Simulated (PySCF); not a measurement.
Isomers of [C7H18P]+.

All values: PBE0/pcSseg-1 (PySCF) at GFN2-xTB geometries, gas phase, one conformer each.

**Question.** Rank by the highest IAO charge on any atom, highest value first.
A. `[CH3:1][CH2:2][P+:3]([CH3:4])([CH2:5][CH3:6])[CH2:7][CH3:8]` (charge +1) with C1–C2–P3–C4 62°, C2–P3–C5–C6 -60°, C2–P3–C7–C8 179°
B. `[CH3:1][CH2:2][PH+:3]([CH2:4][CH3:5])[CH:6]([CH3:7])[CH3:8]` (charge +1) with C1–C2–P3–C4 66°, C2–P3–C4–C5 -176°, C2–P3–C6–C7 -58°
C. `[CH3:1][CH2:2][PH2+:3][CH2:4][C:5]([CH3:6])([CH3:7])[CH3:8]` (charge +1) with C1–C2–P3–C4 180°, C2–P3–C4–C5 180°
D. `[CH3:1][PH+:2]([CH3:3])[CH2:4][C:5]([CH3:6])([CH3:7])[CH3:8]` (charge +1) with C1–P2–C4–C5 -146°
E. `[CH3:1][CH2:2][CH2:3][PH2+:4][C:5]([CH3:6])([CH3:7])[CH3:8]` (charge +1) with C1–C2–C3–P4 -55°, C2–C3–P4–C5 -161°

**Answer.** A (+1.185 e), D (+1.074 e), B (+1.029 e), C (+0.913 e), E (+0.877 e).

**Question.** Rank by HOMO–LUMO gap, lowest first.
A. `[CH3:1][CH2:2][CH2:3][CH2:4][P@@H+:5]([CH3:6])[CH2:7][CH3:8]` (charge +1) with C1–C2–C3–C4 58°, C2–C3–C4–P5 52°, C3–C4–P5–C6 55°, C4–P5–C7–C8 178°
B. `[CH3:1][CH2:2][P+:3]([CH3:4])([CH2:5][CH3:6])[CH2:7][CH3:8]` (charge +1) with C1–C2–P3–C4 62°, C2–P3–C5–C6 -60°, C2–P3–C7–C8 179°
C. `[CH3:1][CH2:2][PH2+:3][CH2:4][C:5]([CH3:6])([CH3:7])[CH3:8]` (charge +1) with C1–C2–P3–C4 180°, C2–P3–C4–C5 180°
D. `[CH3:1][CH2:2][PH+:3]([CH2:4][CH3:5])[CH:6]([CH3:7])[CH3:8]` (charge +1) with C1–C2–P3–C4 66°, C2–P3–C4–C5 -176°, C2–P3–C6–C7 -58°
E. `[CH3:1][PH+:2]([CH3:3])[CH2:4][C:5]([CH3:6])([CH3:7])[CH3:8]` (charge +1) with C1–P2–C4–C5 -146°

**Answer.** C (8.88 eV), E (9.29 eV), A (9.44 eV), D (9.90 eV), B (10.44 eV).

All values together:

| SMILES | HOMO (eV) | LUMO (eV) | lowest IAO charge (e) | highest IAO charge (e) | lowest Hirshfeld charge (e) | highest Hirshfeld charge (e) |
| --- | --- | --- | --- | --- | --- | --- |
| CC[P+](C)(CC)CC | -13.60 | -3.16 | -0.640 (C) | +1.185 (P) | -0.127 (C) | +0.478 (P) |
| C[PH+](C)CC(C)(C)C | -13.04 | -3.75 | -0.637 (C) | +1.074 (P) | -0.121 (C) | +0.482 (P) |
| CC[PH+](CC)C(C)C | -13.48 | -3.58 | -0.456 (C) | +1.029 (P) | -0.103 (C) | +0.462 (P) |
| CCC[PH2+]C(C)(C)C | -13.48 | -4.14 | -0.456 (C) | +0.877 (P) | -0.108 (C) | +0.452 (P) |
| CC[PH2+]CC(C)(C)C | -13.12 | -4.24 | -0.460 (C) | +0.913 (P) | -0.114 (C) | +0.471 (P) |
| CCCC[P@@H+](C)CC | -13.13 | -3.68 | -0.638 (C) | +1.060 (P) | -0.119 (C) | +0.474 (P) |

Conformers: `[CH3:1][CH2:2][P+:3]([CH3:4])([CH2:5][CH3:6])[CH2:7][CH3:8]` (charge +1) with C1–C2–P3–C4 62°, C2–P3–C5–C6 -60°, C2–P3–C7–C8 179°; `[CH3:1][PH+:2]([CH3:3])[CH2:4][C:5]([CH3:6])([CH3:7])[CH3:8]` (charge +1) with C1–P2–C4–C5 -146°; `[CH3:1][CH2:2][PH+:3]([CH2:4][CH3:5])[CH:6]([CH3:7])[CH3:8]` (charge +1) with C1–C2–P3–C4 66°, C2–P3–C4–C5 -176°, C2–P3–C6–C7 -58°; `[CH3:1][CH2:2][CH2:3][PH2+:4][C:5]([CH3:6])([CH3:7])[CH3:8]` (charge +1) with C1–C2–C3–P4 -55°, C2–C3–P4–C5 -161°; `[CH3:1][CH2:2][PH2+:3][CH2:4][C:5]([CH3:6])([CH3:7])[CH3:8]` (charge +1) with C1–C2–P3–C4 180°, C2–P3–C4–C5 180°; `[CH3:1][CH2:2][CH2:3][CH2:4][P@@H+:5]([CH3:6])[CH2:7][CH3:8]` (charge +1) with C1–C2–C3–C4 58°, C2–C3–C4–P5 52°, C3–C4–P5–C6 55°, C4–P5–C7–C8 178°.

Cost: 6 timed runs behind this (PBE0/pcSseg-1 NMR shielding; inputs of 26 atoms) needed 47 s to 2.4 min of wall time each (median 55 s), on one thread of Arm Neoverse V1 or Arm Neoverse V2 (where recorded). Some hosts were shared, so the times are rough.
